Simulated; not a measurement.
The numbers below are computed, except where a source is named.
All-electron atom: Bh16+ in [Rn] 5f5. Level of theory: Dirac Kohn-Sham, BLYP, spin-unpolarised, spherical densities, finite nucleus; open shells are shared between the two j in proportion to 2j + 1; Fermi nuclear charge, rms radius 5.97 fm (estimated from 0.836 A^(1/3) + 0.57 fm) (a radial shooting solver on a logarithmic mesh with Libxc functionals).

Unscreened Slater integrals over Kohn-Sham orbitals (cm^-1). Large and small components are both included. Empty in this configuration: 6d3/2.

integral          value
F0(6p3/2,6p3/2)  177120
F2(6p3/2,6p3/2)   97438
F0(6p3/2,6p1/2)  187280
G2(6p3/2,6p1/2)   91138
F0(6p3/2,5f7/2)  205020
F2(6p3/2,5f7/2)   85374
G2(6p3/2,5f7/2)   34795
G4(6p3/2,5f7/2)   29826
F0(6p3/2,5f5/2)  205750
F2(6p3/2,5f5/2)   84520
G2(6p3/2,5f5/2)   33288
G4(6p3/2,5f5/2)   28769
F0(6p3/2,6d3/2)  167930
F2(6p3/2,6d3/2)   90718
G1(6p3/2,6d3/2)  112660
G3(6p3/2,6d3/2)   72459
F0(6p1/2,6p1/2)  200910
F0(6p1/2,5f7/2)  225320
G4(6p1/2,5f7/2)   45990
F0(6p1/2,5f5/2)  226300
G2(6p1/2,5f5/2)   55758
F0(6p1/2,6d3/2)  175880
G1(6p1/2,6d3/2)   91596
F0(5f7/2,5f7/2)  275220
F2(5f7/2,5f7/2)  142640
F4(5f7/2,5f7/2)   96373
F6(5f7/2,5f7/2)   72187
F0(5f7/2,5f5/2)  277360
F2(5f7/2,5f5/2)  143610
F4(5f7/2,5f5/2)   96999
G2(5f7/2,5f5/2)  143180
G4(5f7/2,5f5/2)   96757
G6(5f7/2,5f5/2)   72473
F0(5f7/2,6d3/2)  190040
F2(5f7/2,6d3/2)   72326
G3(5f7/2,6d3/2)   24035
G5(5f7/2,6d3/2)   20228
F0(5f5/2,5f5/2)  279570
F2(5f5/2,5f5/2)  144690
F4(5f5/2,5f5/2)   97734
F0(5f5/2,6d3/2)  190640
F2(5f5/2,6d3/2)   71520
G1(5f5/2,6d3/2)   23469
G3(5f5/2,6d3/2)   23257
F0(6d3/2,6d3/2)  160460
F2(6d3/2,6d3/2)   87486

Run time: the run behind this took 0.22 s of wall time on one thread (processor not recorded).
